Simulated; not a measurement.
A set of 12 reactions (hydrogenolysis), with CCSD(T)/CBS values in kJ/mol:

```
                                                           reaction     ΔE
`[CH3][Ge]([CH3])([CH3])[Br]` + H₂ → `[CH3][GeH]([CH3])[CH3]` + HBr   89.1
                       `C[AsH]N[SiH3]` + H₂ → `[SiH3]N[AsH2]` + CH₄  -43.3
                `C[O][SnH]([OH])[Br]` + H₂ → `C[O][SnH2][OH]` + HBr  103.9
         `Cl[SiH2][NH][GeH2][Cl]` + H₂ → `Cl[SiH2][NH][GeH3]` + HCl   63.6
                                 `CC(F)(Cl)I` + H₂ → `CC(F)I` + HCl  -85.4
                      `OC[BH][AlH][SH]` + H₂ → `OC[BH][AlH2]` + H₂S  111.0
                              `CCCCC(C)CC` + H₂ → `CCCCC(C)C` + CH₄  -71.2
                      `C=[N][GeH2][CH3]` + H₂ → `C=[N][GeH3]` + CH₄  -30.0
                                    `C=CC(F)S` + H₂ → `C=CCS` + H–F  -95.1
                            `C=C1CC1[SiH3]` + H₂ → `C=C1CC1` + SiH₄  -13.4
                                     `C[Se]P` + H₂ → `P[SeH]` + CH₄  -68.6
                  `O[SiH2][O][AlH2]` + H₂ → `[AlH2][O][SiH3]` + H₂O   91.1
```

Isolated molecules relaxed with PBE0-D4/def2-TZVP; ΔE leaves out vibrations. CCSD(T)/CBS is the MP2 limit (def2-TZVPP, def2-QZVPP) plus CCSD(T) − MP2 in def2-TZVPP, frozen cores. This one scheme is used for every species. Functionals use def2-TZVPP. B3LYP here is the variant with VWN-RPA as its local correlation; programs differ in this. def2 core potentials past Kr. For As, Br, Ge, I, Se, Sn outer-core shells are correlated without core-valence functions, which leaves a few kJ/mol of doubt a bond. Scalar relativity is left out up to krypton. One conformer a species, not always the lowest. Close contacts that the SMILES don't draw, and that count in the energies: B···O 1.69 Å in `OC[BH][AlH][SH]`.

(1) Give the mean, mean absolute and largest difference (level minus CCSD(T)/CBS, kJ/mol) for: PBE0-D4, B3LYP-D4, ωB97X-V, ωB97M-V, B2PLYP, PBE, PBE0, B3LYP, HF/def2-TZVPP, CCSD(T)/def2-TZVPP, HF/def2-QZVPP, MP2/def2-QZVPP, MP2/CBS(def2), CCSD/CBS(def2). (Best estimate.)

The largest T1 diagnostic in the set is 0.014, for `C[O][SnH2][OH]` (customary mark 0.02).

CCSD(T)/CBS is a level of theory with its own doubt, and the functionals carry their triple-zeta basis error, so these figures describe this set and don't rank the functionals.

Answers

(1) The calculation gave: 
```csv
level,mean,mean absolute,largest
PBE0-D4,-1.6,3.3,7.5
B3LYP-D4,-1.6,4.4,13.2
ωB97X-V,-2.0,4.5,15.0
ωB97M-V,-0.6,3.5,12.8
B2PLYP,-5.1,6.4,-10.7
PBE,-3.2,6.7,14.9
PBE0,-6.7,7.7,-11.5
B3LYP,-10.9,12.7,-22.5
HF/def2-TZVPP,-22.4,22.4,-65.7
CCSD(T)/def2-TZVPP,-2.3,2.8,-11.7
HF/def2-QZVPP,-22.6,22.6,-67.7
MP2/def2-QZVPP,6.2,7.0,14.8
MP2/CBS(def2),7.3,8.2,15.8
CCSD/CBS(def2),-5.2,5.2,-13.5
```

Wall-clock times of runs on species here (2 to 26 atoms): PBE0-D4/def2-TZVPP single point (32 runs), 0.05 to 7.5 s each on 2 to 6 threads, plus one NVIDIA H100 GPU for 4 of the runs; B97M-V/def2-TZVPP single point (27 runs), 0.15 to 12 s each on 2 to 6 threads, plus one NVIDIA H100 GPU for 3 of the runs; MP2/def2-QZVPP single point (24 runs), 4.2 to 29 s each on 2 to 6 threads, plus one NVIDIA H100 GPU for 6 of the runs; PBE0-D4/def2-TZVP vibrational analysis (25 runs), 0.15 s to 3.5 min each on 2 to 4 threads, plus one NVIDIA H100 GPU for one of the runs. They ran on various AMD EPYC, Arm Neoverse and Intel Xeon processors (where recorded). Some hosts and some GPUs were shared, and the program was a development build.
